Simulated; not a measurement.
Molecular dynamics of Si₄₁H₁₆F₂

The input (input.yaml):

```yaml
accuracy: low
crystal:
  lattice:
    - [7.67918, 0.0, 0.0]
    - [0.0, 15.358359, 0.0]
    - [0.0, 0.0, 21.2555]
  atoms:
    - { symbol: H, position: [0.409392, 0.0, 0.0470466] }
    - { symbol: H, position: [0.090608, 0.0, 0.0470466] }
    - { symbol: H, position: [0.909392, 0.0, 0.0470466] }
    - { symbol: H, position: [0.590608, 0.0, 0.0470466] }
    - { symbol: H, position: [0.409392, 0.25, 0.0470466] }
    - { symbol: H, position: [0.090608, 0.25, 0.0470466] }
    - { symbol: H, position: [0.909392, 0.25, 0.0470466] }
    - { symbol: H, position: [0.590608, 0.25, 0.0470466] }
    - { symbol: H, position: [0.409392, 0.5, 0.0470466] }
    - { symbol: H, position: [0.090608, 0.5, 0.0470466] }
    - { symbol: H, position: [0.909392, 0.5, 0.0470466] }
    - { symbol: H, position: [0.590608, 0.5, 0.0470466] }
    - { symbol: H, position: [0.409392, 0.75, 0.0470466] }
    - { symbol: H, position: [0.090608, 0.75, 0.0470466] }
    - { symbol: H, position: [0.909392, 0.75, 0.0470466] }
    - { symbol: H, position: [0.590608, 0.75, 0.0470466] }
    - { symbol: Si, position: [0.25, 0.0, 0.0877655] }
    - { symbol: Si, position: [0.75, 0.0, 0.0877655] }
    - { symbol: Si, position: [0.25, 0.25, 0.0877655] }
    - { symbol: Si, position: [0.75, 0.25, 0.0877655] }
    - { symbol: Si, position: [0.25, 0.5, 0.0877655] }
    - { symbol: Si, position: [0.75, 0.5, 0.0877655] }
    - { symbol: Si, position: [0.25, 0.75, 0.0877655] }
    - { symbol: Si, position: [0.75, 0.75, 0.0877655] }
    - { symbol: Si, position: [0.25, 0.125, 0.1516313] }
    - { symbol: Si, position: [0.75, 0.125, 0.1516313] }
    - { symbol: Si, position: [0.25, 0.375, 0.1516313] }
    - { symbol: Si, position: [0.75, 0.375, 0.1516313] }
    - { symbol: Si, position: [0.25, 0.625, 0.1516313] }
    - { symbol: Si, position: [0.75, 0.625, 0.1516313] }
    - { symbol: Si, position: [0.25, 0.875, 0.1516313] }
    - { symbol: Si, position: [0.75, 0.875, 0.1516313] }
    - { symbol: Si, position: [0.0, 0.125, 0.2154972] }
    - { symbol: Si, position: [0.5, 0.125, 0.2154972] }
    - { symbol: Si, position: [0.0, 0.375, 0.2154972] }
    - { symbol: Si, position: [0.5, 0.375, 0.2154972] }
    - { symbol: Si, position: [0.0, 0.625, 0.2154972] }
    - { symbol: Si, position: [0.5, 0.625, 0.2154972] }
    - { symbol: Si, position: [0.0, 0.875, 0.2154972] }
    - { symbol: Si, position: [0.5, 0.875, 0.2154972] }
    - { symbol: Si, position: [0.0, 0.0, 0.279363] }
    - { symbol: Si, position: [0.5, 0.0, 0.279363] }
    - { symbol: Si, position: [0.0, 0.25, 0.279363] }
    - { symbol: Si, position: [0.5, 0.25, 0.279363] }
    - { symbol: Si, position: [0.0, 0.5, 0.279363] }
    - { symbol: Si, position: [0.5, 0.5, 0.279363] }
    - { symbol: Si, position: [0.0, 0.75, 0.279363] }
    - { symbol: Si, position: [0.5, 0.75, 0.279363] }
    - { symbol: Si, position: [0.25, 0.0484534, 0.3413469] }
    - { symbol: Si, position: [0.75, 0.0484534, 0.3413469] }
    - { symbol: Si, position: [0.25, 0.2015466, 0.3244102] }
    - { symbol: Si, position: [0.75, 0.2015466, 0.3244102] }
    - { symbol: Si, position: [0.25, 0.5484534, 0.3413469] }
    - { symbol: Si, position: [0.75, 0.5484534, 0.3413469] }
    - { symbol: Si, position: [0.25, 0.7015466, 0.3244102] }
    - { symbol: Si, position: [0.75, 0.7015466, 0.3244102] }
    - { symbol: Si, position: [0.4200345, 0.4352365, 0.4730645] }
    - { symbol: F, position: [0.4885075, 0.5106503, 0.517947] }
    - { symbol: F, position: [0.3515615, 0.3598227, 0.517947] }
basis:
  ecutwfc: 420.0
kpoints:
  mp_grid: { grid: [1, 1, 1] }
hamiltonian:
  xc: pbe
  dispersion: d3bj
  pseudopotentials: { kind: paw, paw: { folder: soft_1 } }
scf:
  occupations: { method: fermi_dirac, width: 0.02 }
  lower_state_search: "off"
md:
  timestep: 0.5
  n_steps: 500
  ensemble: nve
  initial_velocities: zero
  seed: 734962
  initial_site_velocities:
    - { site: 56, velocity: [0.0, 0.0, -0.010808] }
    - { site: 57, velocity: [0.0, 0.0, -0.010808] }
    - { site: 58, velocity: [0.0, 0.0, -0.010808] }
  constraints:
    - { sites: [0, 1, 2, 3, 4, 5, 6, 7, 8, 9, 10, 11, 12, 13, 14, 15, 16, 17, 18, 19, 20, 21, 22, 23] }
```

Run as:

```bash
$ dft run input.yaml --threads 4 --pin off --max-ram 10240MiB --backend cpu --events-out ev --progress --plain --runs-dir out
```

It starts from an unrelaxed structure (largest force component 1.90 eV/Å).

Output, in part (step lines):

```
md step     0: t =     0.00 fs  T =    88.4 K  F+E_penalty+E_count = -27926.40538480 eV  E_kin = 0.400020 eV  conserved = -27926.00536518 eV  (19 SCF iters)
md step     1: t =     0.50 fs  T =    89.1 K  F+E_penalty+E_count = -27926.40868125 eV  E_kin = 0.403316 eV  conserved = -27926.00536567 eV  (7 SCF iters)
md step     2: t =     1.00 fs  T =    90.4 K  F+E_penalty+E_count = -27926.41418801 eV  E_kin = 0.408821 eV  conserved = -27926.00536732 eV  (7 SCF iters)
md step     3: t =     1.50 fs  T =    92.1 K  F+E_penalty+E_count = -27926.42187850 eV  E_kin = 0.416508 eV  conserved = -27926.00537016 eV  (7 SCF iters)
md step     4: t =     2.00 fs  T =    94.2 K  F+E_penalty+E_count = -27926.43170769 eV  E_kin = 0.426334 eV  conserved = -27926.00537403 eV  (7 SCF iters)
md step     5: t =     2.50 fs  T =    96.9 K  F+E_penalty+E_count = -27926.44361325 eV  E_kin = 0.438234 eV  conserved = -27926.00537891 eV  (3 SCF iters)
md step     6: t =     3.00 fs  T =    99.9 K  F+E_penalty+E_count = -27926.45751668 eV  E_kin = 0.452132 eV  conserved = -27926.00538472 eV  (3 SCF iters)
md step     7: t =     3.50 fs  T =   103.4 K  F+E_penalty+E_count = -27926.47332478 eV  E_kin = 0.467933 eV  conserved = -27926.00539133 eV  (2 SCF iters)
[... lines left out ...]
```

The steps, from the saved trajectory:

```tsv
time (fs)	T (K)	potential energy less start (eV)	conserved less start (meV/atom)
0	88	0.000	0.00
8	149	-0.276	0.00
16	248	-0.724	0.00
24	321	-1.051	0.00
32	354	-1.204	0.00
40	352	-1.191	0.00
48	361	-1.235	0.00
56	386	-1.345	0.00
64	408	-1.448	0.00
72	472	-1.735	0.00
80	533	-2.011	0.00
88	532	-2.008	0.00
96	517	-1.938	0.00
104	538	-2.033	0.00
112	595	-2.292	0.00
120	627	-2.437	0.00
128	585	-2.249	0.00
136	533	-2.014	0.00
144	532	-2.009	0.00
152	530	-2.000	0.00
160	518	-1.942	0.00
168	541	-2.048	0.00
176	600	-2.313	0.00
184	642	-2.503	0.00
192	610	-2.360	-0.01
200	494	-1.835	0.00
208	348	-1.173	0.00
216	233	-0.655	0.00
224	208	-0.540	0.00
232	281	-0.870	0.00
240	407	-1.443	0.00
248	505	-1.883	-0.01
```

The run went to its last step. The conserved energy stayed within 0.0054 meV per atom of its start (net change -0.0053 meV per atom), so the integration is sound. A run of 0.25 ps of so small a system gives no equilibrium averages. Limits of this set-up: coarse k mesh, slab without dipole correction, a typed lattice constant that wasn't relaxed here, low accuracy level.

Mean squared displacements from the first frame to the last: H 0.00 Å², Si 0.43 Å², F 7.85 Å².

Last frame:

```xyz
59
Lattice="7.6792 0.0000 0.0000 0.0000 15.3584 0.0000 0.0000 0.0000 21.2555" Properties=species:S:1:pos:R:3
H 3.144 0.000 1.000
H 0.696 0.000 1.000
H 6.983 0.000 1.000
H 4.535 0.000 1.000
H 3.144 3.840 1.000
H 0.696 3.840 1.000
H 6.983 3.840 1.000
H 4.535 3.840 1.000
H 3.144 7.679 1.000
H 0.696 7.679 1.000
H 6.983 7.679 1.000
H 4.535 7.679 1.000
H 3.144 11.519 1.000
H 0.696 11.519 1.000
H 6.983 11.519 1.000
H 4.535 11.519 1.000
Si 1.920 0.000 1.865
Si 5.759 0.000 1.865
Si 1.920 3.840 1.865
Si 5.759 3.840 1.865
Si 1.920 7.679 1.865
Si 5.759 7.679 1.865
Si 1.920 11.519 1.865
Si 5.759 11.519 1.865
Si 1.893 1.908 3.187
Si 5.783 1.905 3.187
Si 1.859 5.745 3.237
Si 5.779 5.744 3.242
Si 1.791 9.627 3.142
Si 5.814 9.629 3.100
Si 1.880 13.411 3.270
Si 5.763 13.478 3.163
Si -0.001 1.681 4.370
Si 3.840 1.823 4.312
Si -0.028 5.499 4.568
Si 3.821 5.546 4.393
Si -0.073 9.277 4.362
Si 3.808 9.759 3.948
Si -0.078 13.169 4.554
Si 3.869 13.313 4.498
Si -0.031 -0.211 5.743
Si 3.862 -0.087 5.719
Si -0.010 3.593 5.861
Si 3.846 3.812 5.936
Si -0.085 7.444 5.753
Si 3.825 7.667 4.940
Si -0.118 11.263 5.848
Si 3.858 11.428 5.711
Si 1.903 0.438 6.713
Si 5.769 0.444 6.839
Si 1.951 2.539 5.801
Si 5.726 2.507 5.816
Si 2.016 8.186 6.176
Si 5.514 7.971 6.552
Si 1.888 10.455 5.577
Si 5.622 10.095 5.770
Si 3.723 7.721 7.950
F 3.364 7.684 9.524
F 4.208 6.060 7.729
```

The run took 34 min on 4 threads of Arm Neoverse V1, on a shared host, peak memory 1.9 GiB.
